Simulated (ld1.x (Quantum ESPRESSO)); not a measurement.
## Plane-wave convergence, PAW potential for Ni

- Element: Ni (Z = 28)
- Generator: ld1.x (Quantum ESPRESSO) 7.5
- Type: PAW
- Functional: Wu–Cohen
- Relativity: scalar-relativistic
- Frozen core: [Ne] 3s2
- Valence charge: 16
- Reference configuration: 3p6 3d8 4s1 4p0 (charge +1)
- Partial waves: 4s (bound): rcut 2.40, rcutus 2.55 bohr; 4s channel at 0.05 Ry: rcut 2.40, rcutus 2.55 bohr; 3p (bound): rcut 1.05, rcutus 1.20 bohr; 4p (bound, empty): rcut 1.05, rcutus 1.20 bohr; 3d (bound): rcut 0.75, rcutus 0.85 bohr; 3d channel at 1.1 Ry: rcut 0.75, rcutus 0.85 bohr
- Local potential: all-electron potential smoothed inside 1.50 bohr (lloc = -1)
- Core correction: Bessel-smoothed model core inside 0.80 bohr
- Augmentation charge: BESSEL, radius 0.75 bohr

The pseudo-atom Hamiltonian at the reference potential is diagonalised in spherical Bessel functions j_l(qr) that vanish at 20 bohr, with q² up to the cutoff. All-electron valence levels (Ry): 4s -0.9692, 3p -5.9133, 4p -0.5516, 3d -1.3217.

Q: How do the lowest levels (Ry) of each channel move with the cutoff, and are there ghosts?

A:

```tsv
cutoff (Ry)	s #1	p #1	p #2	p #3	d #1	d #2	f #1	f #2	Σ f·Δε (mRy)
8	-0.9691	-3.1247	-0.3698	-0.1197	-0.2147	-0.0749	-0.0511	0.0475	25588.3
15	-0.9692	-4.9473	-0.4576	-0.1406	-0.2299	-0.0811	-0.0511	0.0474	14531.6
25	-0.9692	-5.6903	-0.5002	-0.1501	-0.2568	-0.0910	-0.0511	0.0474	9858.5
35	-0.9692	-5.8661	-0.5173	-0.1538	-0.3094	-0.1063	-0.0511	0.0474	8382.6
50	-0.9692	-5.9091	-0.5315	-0.1570	-0.5370	-0.1400	-0.0511	0.0474	6303.9
70	-0.9692	-5.9123	-0.5470	-0.1605	-0.9449	-0.1618	-0.0511	0.0474	3021.6
100	-0.9692	-5.9132	-0.5514	-0.1615	-1.2548	-0.1701	-0.0511	0.0474	536.9
140	-0.9692	-5.9132	-0.5516	-0.1616	-1.3195	-0.1715	-0.0511	0.0474	18.9
180	-0.9692	-5.9133	-0.5516	-0.1616	-1.3205	-0.1715	-0.0511	0.0474	10.2
260	-0.9692	-5.9133	-0.5516	-0.1616	-1.3217	-0.1715	-0.0511	0.0474	1.0
400	-0.9692	-5.9133	-0.5516	-0.1616	-1.3218	-0.1715	-0.0511	0.0474	0.0
```

Result: no extra level below or beside the all-electron valence levels (s, p, d, f tested); 10 mRy is reached at 200 Ry and 1 mRy at 300 Ry.

Test run stopped at test 1 of 7 (negative rho).

Time and hardware: the calculation behind this took 0.93 s of wall time on one thread (processor not recorded).
